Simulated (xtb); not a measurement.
C₄H₇Cl, SMILES CC(C)=CCl. All values are semi-empirical tight-binding results from xtb (GFN2-xTB unless named), good for trends rather than for accurate numbers. The structure is a stationary point at GFN2-xTB.

Optimised geometry:

```xyz
12

C      2.2346     0.3201     0.3723
C      0.7512     0.3434     0.1567
C      0.1062     1.6897     0.2430
C      0.0943    -0.7806    -0.0909
Cl    -1.6107    -0.8693    -0.3544
H      2.6302    -0.6892     0.3045
H      2.4741     0.7265     1.3538
H      2.7283     0.9415    -0.3735
H     -0.9617     1.6267     0.0578
H      0.5520     2.3641    -0.4871
H      0.2676     2.1171     1.2320
H      0.5748    -1.7443    -0.1491
```
Charge 0, spin multiplicity 1.

```yaml
point_group_as_xtb_finds_it: Cs
orbital_gap: 4.70 eV
dipole_moment: 2.36 D
zero_point_energy: 60.9 kcal/mol
G − E(el) at 298.15 K (modified RRHO): 41.6 kcal/mol
static polarisability (D4 model): 63.0 bohr³
solvation energy, GFN2-xTB/ALPB(water): -2.0 kcal/mol
solvation energy, GFN2-xTB/ALPB(dmso): -5.2 kcal/mol
```

Q: Give the atomic charges and the Wiberg bond orders between heavy atoms. (The exact figures need the calculation; the answer reports its results.)

A: charges (e) C1 -0.11, C2 0.01, C3 -0.11, C4 0.02, Cl5 -0.19, H6 0.04, H7 0.06, H8 0.06, H9 0.06, H10 0.05, H11 0.05, H12 0.05. Bond orders C1–C2 1.02, C2–C3 1.03, C2–C4 1.85, C4–Cl5 0.97.
